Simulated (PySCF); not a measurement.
Isomers of C8H5Cl. Method: PySCF, PBE0-D3(BJ)/def2-SVP geometry optimisation, gas phase. Energies are electronic, without zero-point or thermal terms, for one conformer each. No frequencies were run at this level. Point groups hold within 0.08 Å.

Problem. Order them by energy at this level, lowest first, and give relative energies in kJ/mol.
A. `C#Cc1cccc(Cl)c1` (1-chloro-3-ethynylbenzene)
B. `ClC1=CC(=C2C=C2)C=C1`
C. 1-chloro-4-ethynylbenzene, `C#Cc1ccc(Cl)cc1`

Solution. C (0.0), A (1.5), B (177.6).

As drawn, the lowest has an aromatic ring and a C≡C bond, which the highest lacks; the highest has a three-membered ring and a C=C bond outside aromatic rings, which the lowest lacks. Neighbours about 10 kJ/mol apart or less (C#Cc1ccc(Cl)cc1 and C#Cc1cccc(Cl)c1) can change places with a better method, another conformer or zero-point energy.

| SMILES | E (Eh) | E rel (kJ/mol) | dipole (D) | point group | A, B, C (MHz) |
| --- | --- | --- | --- | --- | --- |
| C#Cc1ccc(Cl)cc1 | -767.12225 | 0.0 | 0.89 | C2v | 5667, 690.7, 615.7 |
| C#Cc1cccc(Cl)c1 | -767.12166 | 1.5 | 1.34 | Cs | 2762, 885.1, 670.3 |
| ClC1=CC(=C2C=C2)C=C1 | -767.05461 | 177.6 | 6.28 | Cs | 4794, 689.2, 602.6 |

Timing: 3 timed runs behind this (PBE0-D3(BJ)/def2-SVP geometry optimisation; inputs of 14 atoms) needed 46 to 87 s of wall time each, on one thread of Arm Neoverse V1 (where recorded). Some hosts were shared, so the times are rough.
